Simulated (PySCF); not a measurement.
Results of a calculation; reference values are marked as such.
# CH9GeSi2

CH9GeSi2 is a small molecule (built as: Ge site whose three back bonds go to SiH3, CH2SiH3, H), neutral, doublet. The structure, one conformer, was relaxed in the gas phase by PBE0-D3(BJ)/def2-SVP. No frequency run checks that it is a minimum.

SMILES: [SiH3][CH2][GeH][SiH3]

| atom | x (Å) | y (Å) | z (Å) |
| --- | --- | --- | --- |
| Ge1 | -0.569 | -0.824 | -1.200 |
| Si2 | -2.107 | -0.701 | 0.619 |
| C3 | 0.753 | 0.635 | -1.159 |
| Si4 | 1.669 | 0.725 | 0.484 |
| H5 | 0.179 | -2.181 | -1.261 |
| H6 | -3.296 | -1.560 | 0.333 |
| H7 | -1.504 | -1.144 | 1.917 |
| H8 | -2.556 | 0.718 | 0.760 |
| H9 | 0.228 | 1.589 | -1.332 |
| H10 | 1.469 | 0.493 | -1.985 |
| H11 | 2.699 | 1.812 | 0.479 |
| H12 | 2.350 | -0.575 | 0.772 |
| H13 | 0.695 | 1.001 | 1.586 |

EPR values by unrestricted B3LYP, IGLO-III on C Si, def2-TZVP-core on Ge, pcH-1 on H (-core: s and p functions uncontracted, three tight s functions added).

Problem. Predict g and the largest hyperfine couplings. Where does the spin sit?

Solution. g = 2.0019, 2.0165, 2.0267. The spin sits on Ge1 (85 %, bonded to 1 C + 1 Si + 1 H) by Mulliken populations.
```json
{"atom": "Ge1", "isotope": "73Ge", "isotropic (MHz)": "-165.5", "dipolar, principal values (MHz)": "-64.1, 31.9, 32.2"}
{"atom": "H7", "isotope": "1H", "isotropic (MHz)": "72.7", "dipolar, principal values (MHz)": "-2.5, 0.1, 2.5"}
{"atom": "Si4", "isotope": "29Si", "isotropic (MHz)": "-57.3", "dipolar, principal values (MHz)": "-7.3, 2.9, 4.4"}
{"atom": "Si2", "isotope": "29Si", "isotropic (MHz)": "-48.1", "dipolar, principal values (MHz)": "-14.1, 5.5, 8.6"}
{"atom": "H5", "isotope": "1H", "isotropic (MHz)": "41.1", "dipolar, principal values (MHz)": "-8.2, 2.2, 6.0"}
{"atom": "H11", "isotope": "1H", "isotropic (MHz)": "33.9", "dipolar, principal values (MHz)": "-1.1, -0.5, 1.6"}
```

Problem. How do the isotropic couplings move with BHandHLYP?

Solution. Ge1 -165.5 to -184.5 MHz, H7 72.7 to 69.8 MHz, Si4 -57.3 to -53.0 MHz, Si2 -48.1 to -47.8 MHz.

Hyperfine couplings lack scalar relativity, which matters from Cu on.

Cost: of two timed runs behind this (inputs of 13 atoms), the shorter needed 79 s of wall time and the longer 86 s, on one thread of Intel Xeon 6975P-C. The hosts were shared, so the times are rough.
